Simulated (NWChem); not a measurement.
```tsv
	SMILES	formula	geometry optimised at
A	[Cl][Bi]([F])[Cl]	BiCl2F	PBE0/def2-SVP
B	[Cl][Bi]([Cl])[Br]	BiBrCl2	PBE0/def2-SVP
C	[F][Sb]([F])[Cl]	SbClF2	PBE0/def2-SVP
D	[Sc]([Cl])([F])[F]	ScClF2	PBE0/def2-SVP
```

Problem. Rank by lowest singlet excitation energy, lowest first, as NWChem gives it at CAM-B3LYP/def2-SVPD, TDA; def2 core potentials past Kr.

Solution. B (4.73 eV), D (5.12 eV), A (5.59 eV), C (6.31 eV)
